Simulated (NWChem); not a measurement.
|  | SMILES | formula | geometry optimised at |
|---|---|---|---|
| A | [OH][TiH]([OH])[OH] | TiH4O3 | PBE0/def2-SVP |
| B | O[Si](Cl)(Cl)Br | SiHOBrCl2 | PBE0/def2-SVP |
| C | O[Si](Cl)(Cl)I | SiHOICl2 | PBE0/def2-SVP |
| D | O[SiH](Cl)Cl | SiH2OCl2 | PBE0/def2-SVP |

Rank by static isotropic polarisability, lowest first, as NWChem gives it at PBE/def2-SVPD; def2 core potentials past Kr. Flexible species stand in one conformer each, which need not be the lowest.

A (54.7 bohr³), D (58.9 bohr³), B (79.0 bohr³), C (93.3 bohr³)
